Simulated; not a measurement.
Species: Cm11+. Configuration: [Hg] 5f3 6p2.

All-electron calculation, Dirac Kohn-Sham, PBE, spin-unpolarised, spherical densities, point nucleus; open shells are shared between the two j in proportion to 2j + 1. Program: a radial shooting solver on a logarithmic mesh with Libxc functionals.

Energy parts (Ry):
total: -62670.0143
kinetic: 78947.0621
electron-nucleus: -162664.9553
Hartree: 22071.5294
exchange-correlation: -1023.6505

Orbitals (lengths in bohr, moments of r in powers of bohr; r(max) is where P^2 peaks):
orbital      occ.  eigenvalue (Ry)    r(max)      <r^2>       <r^4>
1s1/2           2        -9468.194  0.007484  0.0002309   1.549e-07
2s1/2           2        -1808.116   0.04538   0.003379  0.00002057
2p1/2           2        -1745.541   0.03200   0.002308  0.00001163
2p3/2           4        -1396.822   0.04148   0.003469  0.00002369
3s1/2           2        -472.5888    0.1284    0.02191   0.0007308
3p1/2           2        -444.2924    0.1186    0.01961   0.0006158
3p3/2           4        -363.0244    0.1373    0.02568    0.001032
3d3/2           4        -319.2824    0.1053    0.01916   0.0006460
3d5/2           6        -303.2270    0.1102    0.02076   0.0007467
4s1/2           2        -133.1975    0.2852     0.1006     0.01449
4p1/2           2        -120.3173    0.2808    0.09987     0.01461
4p3/2           4        -98.64954    0.3166     0.1263     0.02320
4d3/2           4        -78.47692    0.3036     0.1243     0.02370
4d5/2           6        -74.55387    0.3137     0.1324     0.02684
4f5/2           6        -48.00895    0.2640     0.1227     0.02640
4f7/2           8        -46.94784    0.2683     0.1266     0.02801
5s1/2           2        -40.16175    0.5849     0.4166      0.2416
5p1/2           2        -34.98054    0.5990     0.4466      0.2818
5p3/2           4        -29.48656    0.6702     0.5594      0.4409
5d3/2           4        -21.86437    0.7127     0.6699      0.6553
5d5/2           6        -21.01315    0.7346     0.7116      0.7384
6s1/2           2        -15.40018     1.171      1.640       3.650
6p1/2    0.666667        -13.56024     1.240      1.859       4.723
5f5/2     1.28571        -12.42808    0.8533      1.095       1.887
5f7/2     1.71429        -12.27601    0.8656      1.125       1.985
6p3/2     1.33333        -12.16190     1.376      2.258       6.921

The highest occupied level is 6p3/2 at -165.47 eV. Summed over all electrons, <r^2> = 26.14 bohr^2, which gives a Langevin (diamagnetic) susceptibility term of -20.7 x 10^-6 cm^3/mol.

Timing: the run behind this needed 0.17 s of wall time on one thread (processor not recorded).
